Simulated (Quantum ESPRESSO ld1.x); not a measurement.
Q: These are the eigenvalues of the occupied orbitals of an atom or ion with whole-number occupations (hartree). Method: Dirac Kohn-Sham, LDA (Slater exchange, Perdew-Zunger correlation), spin-unpolarised, spherical densities, point nucleus; computed with ld1.x of Quantum ESPRESSO 7.5.

orbital  eigenvalue
1s1/2      -4375.60
2s1/2      -826.979
2p1/2      -797.975
2p3/2      -649.580
3s1/2      -215.375
3p1/2      -202.205
3p3/2      -167.913
3d3/2      -147.154
3d5/2      -140.238
4s1/2      -60.9967
4p1/2      -55.0534
4p3/2      -46.0372
4d3/2      -36.6010
4d5/2      -34.9472
4f5/2      -22.5354
4f7/2      -22.0989
5s1/2      -19.5155
5p1/2      -17.1638
5p3/2      -14.9201
5d3/2      -11.4250
5d5/2      -11.0719
6s1/2      -8.45402

Which element is it, and in what charge state? The configuration may be excited. Open shells, if any, are shared by 2j + 1.

A: Z = 93, neptunium, charge +13: Np13+ in [Hg]. The list shows which subshells hold electrons but not how many an open one holds; the 1s level, -4375.6 hartree, gives Z - s = 93.5 by -(Z - s)^2/2, which with screening and relativity narrows Z to a few neighbours, and the depths of the outer levels then fix element, charge and occupations together.

The run behind this needed 1.4 s of wall time on one thread (processor not recorded).
